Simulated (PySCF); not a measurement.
Deprotonation enthalpy (ΔH): calculation against experiment

Computed at ωB97X-D3(BJ)/ma-def2-TZVP // PBE0-D3(BJ)/ma-def2-SVP with PySCF (density fitting, grid level 2). The prefix ma- adds one diffuse s and one diffuse p function on all atoms but H. ωB97X-D3(BJ) is ωB97X-V with D3(BJ) in place of VV10. Zero-point and thermal terms (298.15 K, 1 bar) come from unscaled PBE0-D3(BJ)/ma-def2-SVP harmonic frequencies, with soft modes damped to free rotors in the entropy.

```
                            molecule  computed / kJ/mol  measured / kJ/mol  difference
  oxalic acid, O=C(O)C(=O)O (C2H2O4)               1379               1356          23
      2-propanethiol, CC(C)S (C3H8S)               1496               1479          17
N-methylacetamide, CNC(C)=O (C3H7NO)               1531               1514          18
     trimethylborane, CB(C)C (C3H9B)               1578               1532          46
               Fc1cccc(F)c1 (C6H4F2)               1586               1570          15
                           OO (H2O2)               1577               1574           3
ethenylcyclopropane, C=CC1CC1 (C5H8)               1669               1647          22
```

Measured values: NIST Chemistry WebBook, evaluated or the median of agreeing entries. Evaluated proton affinities, basicities and acidities carry uncertainties of about 8 kJ/mol, some more. Mean signed difference 20.5 kJ/mol, mean absolute 20.5 kJ/mol, over these rows.

trimethylborane: the gap is larger than usual, and may come from another state, site, conformer or species, from the functional or basis, or from an outlying measurement.

Problem. What do calculation and experiment give for hydrogen selenide, `[SeH2]` (H2Se)?

Solution. Computed 1438 kJ/mol, measured 1431 kJ/mol.

Differences come from unrounded values, so a last digit can differ from that of the printed terms.

Run times: 8 timed runs behind this (inputs of 3 to 13 atoms) took 13 s to 29 min of wall time each (median 12 min), on one thread of various AMD EPYC and Arm Neoverse processors. The hosts were shared with other jobs.
